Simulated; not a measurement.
```yaml
crystal:
  periodic: [false, false, false]
  atoms:
    - {symbol: Zn, position_ang: [-0.876979, 0.007848, 1.136616]}
    - {symbol: Zn, position_ang: [0.877132, -0.007739, -1.136584]}
    - {symbol: I, position_ang: [-2.416574, 0.019456, 3.129468]}
    - {symbol: I, position_ang: [2.416552, -0.019022, -3.129598]}
    - {symbol: I, position_ang: [1.818461, -0.358449, 1.406062]}
    - {symbol: I, position_ang: [-1.161200, -1.811940, -0.884285]}
    - {symbol: I, position_ang: [-0.657382, 2.169846, -0.521679]}
basis:
  gaussian: {orbitals: STO-3G}
total_charge: -1
magnetization: {spin_polarized: false, initial_magnetization: 2}
hamiltonian: {xc: {name: CAM-B3LYP}, dispersion: d3bjatm}
scf: {omitted_lower_state_checks: [starts]}
```

```sh
$ dft run in.yaml --threads 4 --pin off --events-out ev --progress --plain --max-ram 4787MiB
```

Q: Does this run fit into the memory that it is given?

A: No. It has 171 basis functions, and the program plans for 8 GiB where 5 GiB are given.

Time and hardware: the calculation behind this (7 atoms in its input) lasted 1.6 s of wall time on 4 threads of Arm Neoverse V1. The host was shared, and the program was a development build.
